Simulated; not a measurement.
Program: an electronic-structure code.

input.yaml

```yaml
crystal:
  lattice:
    - [6.32, 0.0, 0.0]
    - [0.0, 6.32, 0.0]
    - [0.0, 0.0, 6.32]
  atoms:
    - { symbol: W, position: [-0.002152, 0.0100861, -0.0059456] }
    - { symbol: W, position: [0.5005208, -0.0077513, -0.0055638] }
    - { symbol: W, position: [0.002522, 0.5016783, -0.0032044] }
    - { symbol: W, position: [-0.0024196, 0.0037753, 0.4980226] }
    - { symbol: W, position: [0.2482004, 0.2602071, 0.2585566] }
    - { symbol: W, position: [0.5093062, 0.4951694, 0.0008637] }
    - { symbol: W, position: [0.4936664, 0.0041167, 0.5086609] }
    - { symbol: W, position: [0.7506978, 0.2500274, 0.2570884] }
    - { symbol: W, position: [-0.0076257, 0.4906, 0.5001636] }
    - { symbol: W, position: [0.2464862, 0.7564094, 0.2587418] }
    - { symbol: W, position: [0.2535233, 0.2501671, 0.7454155] }
    - { symbol: W, position: [0.5010243, 0.4978942, 0.4964258] }
    - { symbol: W, position: [0.7493413, 0.7439189, 0.2454591] }
    - { symbol: W, position: [0.2510851, 0.7586633, 0.7557979] }
    - { symbol: W, position: [0.7507481, 0.7471042, 0.7597983] }
basis:
  ecutwfc: 420.0
kpoints:
  mp_grid: { grid: [3, 3, 3] }
hamiltonian:
  xc: pbe
  pseudopotentials: { kind: paw, paw: { folder: soft_1 } }
scf:
  occupations: { method: gaussian, width: 0.15 }
  lower_state_search: "off"
  max_iter: 60
neb:
  images: 3
  f_tol: 0.05
  max_iterations: 8
  order_check: false
  final_atoms:
    - { symbol: W, position: [-0.25, 0.25, -0.25] }
    - { symbol: W, position: [0.5, 0.0, 0.0] }
    - { symbol: W, position: [0.0, 0.5, 0.0] }
    - { symbol: W, position: [0.0, 0.0, 0.5] }
    - { symbol: W, position: [0.25, 0.25, 0.25] }
    - { symbol: W, position: [0.5, 0.5, 0.0] }
    - { symbol: W, position: [0.5, 0.0, 0.5] }
    - { symbol: W, position: [0.75, 0.25, 0.25] }
    - { symbol: W, position: [0.0, 0.5, 0.5] }
    - { symbol: W, position: [0.25, 0.75, 0.25] }
    - { symbol: W, position: [0.25, 0.25, 0.75] }
    - { symbol: W, position: [0.5, 0.5, 0.5] }
    - { symbol: W, position: [0.75, 0.75, 0.25] }
    - { symbol: W, position: [0.25, 0.75, 0.75] }
```

Run as:

```bash
$ dft run input.yaml --threads 4 --pin off --max-ram 10240MiB --backend cpu --events-out ev --progress --plain --runs-dir out
```

Problem. What does the program answer?

Solution. The program refused the input.

```
Error: invalid value for `neb.final_atoms`: lists 14 atoms but crystal.atoms has 15 — the final endpoint must contain the same atoms in the same order
```

Time and hardware: the PBE path search behind this (15 atoms in its input) lasted 0.02 s of wall time on 4 threads of Arm Neoverse V1. The host was shared, so the time is rough. The program was a development build.
